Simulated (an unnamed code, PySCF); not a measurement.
System: NH4 (charge 0, doublet). 
Geometry from a B3LYP-D3(BJ)/def2-TZVP (unnamed code) optimisation:
```xyz
5

N      0.1718     0.2172     0.1794
H     -0.2917    -0.4540     0.7796
H     -0.5334     0.6893    -0.3733
H      0.7830    -0.2884    -0.4502
H     -1.1605    -1.4673    -1.2118
```
Charge 0, spin multiplicity 2.

Dipole moments at this geometry, in debye (magnitudes).

| level | program | dipole (D) |
|---|---|---|
| HF/def2-TZVPD | PySCF | 1.38 |
| PBE/def2-TZVPD | unnamed code | 0.83 |
| BP86/def2-TZVPD | PySCF | 0.63 |
| M06-L/def2-TZVPD | PySCF | 0.72 |
| r2SCAN/def2-TZVPD | PySCF | 0.73 |
| B97M-V/def2-TZVPD | unnamed code | 0.79 |
| B3LYP/def2-TZVPD | unnamed code | 0.88 |
| M06-2X/def2-TZVPD | PySCF | 1.16 |
| CCSD(T)/aug-cc-pVDZ | unnamed code | 1.16 |
